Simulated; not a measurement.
## Nudged elastic band run: F3H3SeSi

The input (input.yaml):

```yaml
crystal:
  periodic: [false, false, false]
  atoms:
    - { symbol: Si, position_ang: [-0.734738, -1.009412, -0.351919] }
    - { symbol: F, position_ang: [0.841403, -1.252433, -0.514049] }
    - { symbol: F, position_ang: [-1.438617, -2.442982, -0.47809] }
    - { symbol: F, position_ang: [-1.005426, -0.489488, 1.139166] }
    - { symbol: H, position_ang: [-1.266845, -0.099898, -1.366508] }
    - { symbol: H, position_ang: [2.043498, 1.209967, 0.073642] }
    - { symbol: Se, position_ang: [1.000943, 2.246841, 0.078351] }
    - { symbol: H, position_ang: [0.559782, 1.837404, 1.419507] }
basis:
  gaussian: { orbitals: def2-SVP }
hamiltonian:
  xc: pbe0
neb:
  order_check: false
  images: 9
  f_tol: 0.05
  max_iterations: 60
  final_atoms:
    - { symbol: Si, position_ang: [-0.84382757, -0.23350719, -0.02538665] }
    - { symbol: F, position_ang: [1.67576118, -0.59302927, -1.46239914] }
    - { symbol: F, position_ang: [-0.20510541, -1.58389575, 0.57693924] }
    - { symbol: F, position_ang: [-2.22578506, -0.03621216, 0.7840056] }
    - { symbol: H, position_ang: [-1.1283977, -0.35597689, -1.46332252] }
    - { symbol: H, position_ang: [1.99139043, -0.18383996, -0.68997587] }
    - { symbol: Se, position_ang: [0.49018498, 1.55064489, 0.41652646] }
    - { symbol: H, position_ang: [0.24577916, 1.43581533, 1.86371287] }
  initial_path:
    images:
      - { positions_ang: [[-0.734738, -1.009412, -0.351919], [0.841403, -1.252433, -0.514049], [-1.438617, -2.442982, -0.47809], [-1.005426, -0.489488, 1.139166], [-1.266845, -0.099898, -1.366508], [2.043498, 1.209967, 0.073642], [1.000943, 2.246841, 0.078351], [0.559782, 1.837404, 1.419507]] }
      - { positions_ang: [[-0.73595516, -0.89998703, -0.33854902], [0.89996139, -1.12753661, -0.6056574], [-1.20648216, -2.27771681, -0.24342025], [-1.23213869, -0.42081197, 0.99905107], [-1.2342316, -0.17872105, -1.42669095], [1.94146359, 1.05034641, -0.04626137], [0.90961928, 2.14931185, 0.17279095], [0.65776335, 1.70511421, 1.48883697]] }
      - { positions_ang: [[-0.73717232, -0.79056206, -0.32517904], [0.95851979, -1.00264023, -0.69726581], [-0.97434732, -2.11245162, -0.0087505], [-1.45885137, -0.35213594, 0.85893614], [-1.20161821, -0.2575441, -1.4868739], [1.83942918, 0.89072583, -0.16616473], [0.81829555, 2.0517827, 0.26723091], [0.7557447, 1.57282442, 1.55816693]] }
      - { positions_ang: [[-0.73838948, -0.6811371, -0.31180906], [1.01707818, -0.87774384, -0.78887421], [-0.74221248, -1.94718643, 0.22591925], [-1.68556406, -0.2834599, 0.71882121], [-1.16900481, -0.33636714, -1.54705686], [1.73739477, 0.73110524, -0.2860681], [0.72697183, 1.95425355, 0.36167086], [0.85372605, 1.44053463, 1.6274969]] }
      - { positions_ang: [[-0.73960664, -0.57171213, -0.29843908], [1.07563658, -0.75284746, -0.88048261], [-0.51007764, -1.78192124, 0.460589], [-1.91227675, -0.21478387, 0.57870628], [-1.13639141, -0.41519019, -1.60723981], [1.63536037, 0.57148466, -0.40597147], [0.6356481, 1.8567244, 0.45611082], [0.95170739, 1.30824484, 1.69682687]] }
      - { positions_ang: [[-0.7408238, -0.46228716, -0.2850691], [1.13419497, -0.62795107, -0.97209101], [-0.2779428, -1.61665605, 0.69525874], [-2.13898943, -0.14610784, 0.43859135], [-1.10377802, -0.49401324, -1.66742276], [1.53332596, 0.41186407, -0.52587483], [0.54432438, 1.75919524, 0.55055077], [1.04968874, 1.17595505, 1.76615684]] }
      - { positions_ang: [[-0.76142455, -0.41653117, -0.23313261], [1.24250821, -0.62096671, -1.07015264], [-0.26337532, -1.61010399, 0.67159484], [-2.15634856, -0.1241287, 0.5076742], [-1.10870195, -0.46640597, -1.62660271], [1.62493885, 0.29272327, -0.55869504], [0.5334965, 1.71748517, 0.52374591], [0.88890683, 1.2279271, 1.78566804]] }
      - { positions_ang: [[-0.78202531, -0.37077517, -0.18119612], [1.35082145, -0.61398235, -1.16821427], [-0.24880784, -1.60355193, 0.64793094], [-2.17370769, -0.10214957, 0.57675705], [-1.11362589, -0.4387987, -1.58578266], [1.71655175, 0.17358246, -0.59151525], [0.52266862, 1.6757751, 0.49694105], [0.72812491, 1.27989916, 1.80517925]] }
      - { positions_ang: [[-0.80262606, -0.32501918, -0.12925963], [1.45913469, -0.60699799, -1.26627589], [-0.23424036, -1.59699987, 0.62426704], [-2.19106681, -0.08017043, 0.6458399], [-1.11854983, -0.41119143, -1.54496261], [1.80816464, 0.05444165, -0.62433546], [0.51184074, 1.63406503, 0.47013619], [0.56734299, 1.33187122, 1.82469046]] }
      - { positions_ang: [[-0.82322681, -0.27926318, -0.07732314], [1.56744794, -0.60001363, -1.36433752], [-0.21967289, -1.59044781, 0.60060314], [-2.20842594, -0.05819129, 0.71492275], [-1.12347377, -0.38358416, -1.50414257], [1.89977754, -0.06469915, -0.65715566], [0.50101286, 1.59235496, 0.44333133], [0.40656108, 1.38384327, 1.84420167]] }
      - { positions_ang: [[-0.84382757, -0.23350719, -0.02538665], [1.67576118, -0.59302927, -1.46239914], [-0.20510541, -1.58389575, 0.57693924], [-2.22578506, -0.03621216, 0.7840056], [-1.1283977, -0.35597689, -1.46332252], [1.99139043, -0.18383996, -0.68997587], [0.49018498, 1.55064489, 0.41652646], [0.24577916, 1.43581533, 1.86371287]] }
```

Command:

```bash
$ dft run input.yaml --threads 2 --pin off --max-ram 3072MiB --backend cpu --events-out ev --progress --plain --runs-dir out
```

Output, in part (warnings, iteration lines, the closing report on the highest movable image, with atoms numbered from 0):

```
NEB end point (image 0): max|allowed force component| = 2.411e-2 eV/Å (the criterion of neb.relax_end_points is 1.000e-2)
NEB end point (image 10): max|allowed force component| = 1.498e-2 eV/Å (the criterion of neb.relax_end_points is 1.000e-2)
NEB iter   1: max|band force component| = 1.753e1 eV/Å  barrier→ = 4.7649 eV  barrier← = 3.9641 eV  Δτ_max = 0.2000 Å  (284 SCF iters)
NEB iter   2: max|band force component| = 7.807e0 eV/Å  barrier→ = 2.0467 eV  barrier← = 1.2459 eV  Δτ_max = 0.2000 Å  (285 SCF iters)
NEB iter   3: max|band force component| = 3.314e0 eV/Å  barrier→ = 1.6747 eV  barrier← = 0.8739 eV  Δτ_max = 0.2000 Å  (263 SCF iters)
NEB iter   4: max|band force component| = 1.846e0 eV/Å  barrier→ = 1.7084 eV  barrier← = 0.9075 eV  Δτ_max = 0.1953 Å  (251 SCF iters)
NEB iter   5: max|band force component| = 2.269e0 eV/Å  barrier→ = 1.5792 eV  barrier← = 0.7784 eV  Δτ_max = 0.1007 Å  (258 SCF iters)
NEB iter   6: max|band force component| = 1.550e0 eV/Å  barrier→ = 1.5974 eV  barrier← = 0.7966 eV  Δτ_max = 0.1009 Å  (253 SCF iters)
NEB iter   7: max|band force component| = 1.147e0 eV/Å  barrier→ = 1.5944 eV  barrier← = 0.7936 eV  Δτ_max = 0.1011 Å  (251 SCF iters)
NEB iter   8: max|band force component| = 7.227e-1 eV/Å  barrier→ = 1.6596 eV  barrier← = 0.8588 eV  Δτ_max = 0.0909 Å  (253 SCF iters)
NEB iter   9: max|band force component| = 3.325e-1 eV/Å  barrier→ = 1.6082 eV  barrier← = 0.8074 eV  CI = image 6  Δτ_max = 0.0995 Å  (252 SCF iters)
NEB iter  10: max|band force component| = 3.023e-1 eV/Å  barrier→ = 1.6424 eV  barrier← = 0.8416 eV  CI = image 6  Δτ_max = 0.0499 Å  (253 SCF iters)
NEB iter  11: max|band force component| = 1.704e-1 eV/Å  barrier→ = 1.6452 eV  barrier← = 0.8444 eV  CI = image 6  Δτ_max = 0.0501 Å  (252 SCF iters)
NEB iter  12: max|band force component| = 1.429e-1 eV/Å  barrier→ = 1.6440 eV  barrier← = 0.8432 eV  CI = image 6  Δτ_max = 0.0501 Å  (253 SCF iters)
NEB iter  13: max|band force component| = 7.725e-2 eV/Å  barrier→ = 1.6417 eV  barrier← = 0.8409 eV  CI = image 6  Δτ_max = 0.0501 Å  (253 SCF iters)
NEB iter  14: max|band force component| = 7.280e-2 eV/Å  barrier→ = 1.6385 eV  barrier← = 0.8377 eV  CI = image 6  Δτ_max = 0.0498 Å  (253 SCF iters)
NEB iter  15: max|band force component| = 6.837e-2 eV/Å  barrier→ = 1.6354 eV  barrier← = 0.8345 eV  CI = image 6  Δτ_max = 0.0502 Å  (254 SCF iters)
NEB iter  16: max|band force component| = 9.782e-2 eV/Å  barrier→ = 1.6302 eV  barrier← = 0.8294 eV  CI = image 6  Δτ_max = 0.0251 Å  (252 SCF iters)
NEB iter  17: max|band force component| = 8.163e-2 eV/Å  barrier→ = 1.6272 eV  barrier← = 0.8264 eV  CI = image 6  Δτ_max = 0.0251 Å  (250 SCF iters)
NEB iter  18: max|band force component| = 8.600e-2 eV/Å  barrier→ = 1.6244 eV  barrier← = 0.8236 eV  CI = image 6  Δτ_max = 0.0251 Å  (249 SCF iters)
NEB iter  19: max|band force component| = 9.156e-2 eV/Å  barrier→ = 1.6216 eV  barrier← = 0.8207 eV  CI = image 6  Δτ_max = 0.0251 Å  (248 SCF iters)
NEB iter  20: max|band force component| = 9.700e-2 eV/Å  barrier→ = 1.6186 eV  barrier← = 0.8178 eV  CI = image 6  Δτ_max = 0.0503 Å  (248 SCF iters)
NEB iter  21: max|band force component| = 1.077e-1 eV/Å  barrier→ = 1.6127 eV  barrier← = 0.8118 eV  CI = image 6  Δτ_max = 0.0991 Å  (246 SCF iters)
NEB iter  22: max|band force component| = 1.224e-1 eV/Å  barrier→ = 1.6025 eV  barrier← = 0.8017 eV  CI = image 6  Δτ_max = 0.1957 Å  (247 SCF iters)
NEB iter  23: max|band force component| = 1.757e-1 eV/Å  barrier→ = 1.5914 eV  barrier← = 0.7905 eV  CI = image 6  Δτ_max = 0.1946 Å  (243 SCF iters)
NEB iter  24: max|band force component| = 2.425e-1 eV/Å  barrier→ = 1.5854 eV  barrier← = 0.7846 eV  CI = image 6  Δτ_max = 0.0990 Å  (248 SCF iters)
NEB iter  25: max|band force component| = 1.998e-1 eV/Å  barrier→ = 1.5845 eV  barrier← = 0.7837 eV  CI = image 6  Δτ_max = 0.0985 Å  (249 SCF iters)
NEB iter  26: max|band force component| = 3.249e-1 eV/Å  barrier→ = 1.5842 eV  barrier← = 0.7833 eV  CI = image 6  Δτ_max = 0.0504 Å  (250 SCF iters)
NEB iter  27: max|band force component| = 3.857e-1 eV/Å  barrier→ = 1.5840 eV  barrier← = 0.7831 eV  CI = image 6  Δτ_max = 0.0251 Å  (230 SCF iters)
NEB iter  28: max|band force component| = 3.139e-1 eV/Å  barrier→ = 1.5839 eV  barrier← = 0.7830 eV  CI = image 6  Δτ_max = 0.0251 Å  (244 SCF iters)
NEB iter  29: max|band force component| = 1.643e-1 eV/Å  barrier→ = 1.5838 eV  barrier← = 0.7830 eV  CI = image 6  Δτ_max = 0.0251 Å  (244 SCF iters)
NEB iter  30: max|band force component| = 4.644e-2 eV/Å  barrier→ = 1.5838 eV  barrier← = 0.7830 eV  CI = image 6  Δτ_max = 0.0000 Å  (458 SCF iters)
Total energy: -81394.11961724 eV, -2991.1787250178 hartree
Atom 0 at    -0.604132    -0.411813    -0.291877 Å, force    -0.000387    -0.007466    -0.005935 eV/Å
Atom 1 at     1.083122    -0.544778    -1.031668 Å, force    -0.002111     0.006508     0.005463 eV/Å
Atom 2 at    -0.235543    -1.650437     0.681299 Å, force    -0.001664     0.000501    -0.000424 eV/Å
Atom 3 at    -1.959947     0.088373     0.470137 Å, force     0.002546     0.000921     0.000412 eV/Å
Atom 4 at    -1.159398    -0.631487    -1.639329 Å, force     0.000914     0.000353     0.002025 eV/Å
Atom 5 at     1.442724     0.505651    -0.395949 Å, force    -0.001963    -0.003229     0.000129 eV/Å
Atom 6 at     0.607321     1.642826     0.450229 Å, force     0.000679     0.003347    -0.000805 eV/Å
Atom 7 at     0.825853     1.001663     1.757258 Å, force     0.001985    -0.000936    -0.000865 eV/Å
Dipole moment:     0.356686     0.420349     0.010468 e Å
```

The forces met the threshold. A vibrational analysis at the climbing image gives one clearly imaginary mode, 815i cm⁻¹: a first-order saddle point. The orbitals stay closed-shell, which can raise the energy where a bond breaks towards radicals; this wasn't checked here.

Final band (atoms are numbered from 1 in the order of the input):

```tsv
image	path coordinate (Å)	energy (eV)	Si1–F2 (Å)	H6–Se7 (Å)	Si1–Se7 (Å)
0	0.00	0.00	1.60	1.47	3.71
1	0.91	0.02	1.60	1.47	4.18
2	1.81	0.04	1.60	1.47	4.47
3	2.72	0.06	1.60	1.47	4.42
4	3.62	0.15	1.60	1.47	3.87
5	4.52	0.85	1.64	1.47	3.12
6	5.42	1.58	1.85	1.65	2.50
7	5.92	1.11	2.21	2.02	2.37
8	6.42	0.84	2.68	2.28	2.30
9	6.92	0.80	2.98	2.45	2.28
10	7.42	0.80	2.92	2.55	2.27
```

The run took 6.5 min on 2 threads of Intel(R) Xeon(R) 6975P-C (Granite Rapids), on a shared host, peak memory 0.28 GiB.
